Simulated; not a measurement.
Reactions of C2H5ClF2Si (`FC(F)(Cl)C[SiH3]`).

Isolated molecules relaxed with PBE0-D4/def2-TZVP; ΔE leaves out vibrations. CCSD(T)/CBS is the MP2 limit (def2-TZVPP, def2-QZVPP) plus CCSD(T) − MP2 in def2-TZVPP, frozen cores. This one scheme is used for every species. def2 core potentials past Kr. For As, Br, I, Se outer-core shells are correlated without core-valence functions, which leaves a few kJ/mol of doubt a bond. Scalar relativity is left out up to krypton. Each species was taken in one conformer, which may not be the lowest.

```json
{"reaction": "`FC(F)(Cl)C[SiH3]` + arsine → `[SiH3]C[AsH2]` + `FC(F)Cl`", "CCSD/CBS(def2) (kJ/mol)": "6"}
{"reaction": "`FC(F)(Cl)C[SiH3]` + `CO[SiH3]` → `CO[SiH2]C[SiH3]` + `FC(F)Cl`", "CCSD/CBS(def2) (kJ/mol)": "-35"}
{"reaction": "`FC(F)(Cl)C[SiH3]` + `CCS` → `CCS[SiH3]` + `CC(F)(F)Cl`", "CCSD/CBS(def2) (kJ/mol)": "-66"}
{"reaction": "`FC(F)(Cl)C[SiH3]` + `SC1CO1` → `[SiH3]SC1CO1` + `CC(F)(F)Cl`", "CCSD/CBS(def2) (kJ/mol)": "-70"}
{"reaction": "`FC(F)(Cl)C[SiH3]` + `OB[SiH3]` → `[SiH3]BO[SiH3]` + `CC(F)(F)Cl`", "CCSD/CBS(def2) (kJ/mol)": "-96"}
{"reaction": "`FC(F)(Cl)C[SiH3]` + HI → `[SiH3]I` + `CC(F)(F)Cl`", "CCSD/CBS(def2) (kJ/mol)": "-99"}
{"reaction": "`FC(F)(Cl)C[SiH3]` + `C[SiH](O)S` → `C[SiH](S)O[SiH3]` + `CC(F)(F)Cl`", "CCSD/CBS(def2) (kJ/mol)": "-118"}
{"reaction": "`FC(F)(Cl)C[SiH3]` + `CC[SeH]` → `CC[Se][SiH3]` + `CC(F)(F)Cl`", "CCSD/CBS(def2) (kJ/mol)": "-72"}
{"reaction": "`FC(F)(Cl)C[SiH3]` + HBr → `FC(F)(Cl)Br` + `C[SiH3]`", "CCSD/CBS(def2) (kJ/mol)": "60"}
```

**Question.** Give the CCSD(T)/CBS values in the same order. (Best estimate.)

**Answer.** Computed: 6, -34, -67, -70, -93, -97, -115, -72, 58 kJ/mol.

Largest T1 diagnostic: 0.014, for `OB[SiH3]`.

Wall times of runs on species here (2 to 15 atoms): PBE0-D4/def2-TZVPP single point (22 runs), 0.35 to 7.5 s each on 2 to 4 threads, plus one NVIDIA H100 GPU for one of the runs; PBE0-D4/def2-TZVP vibrational analysis (18 runs), 3.5 s to 6.6 min each on 2 to 4 threads. They ran on various AMD EPYC, Arm Neoverse and Intel Xeon processors (where recorded). Some hosts and some GPUs were shared, and the program was a development build.
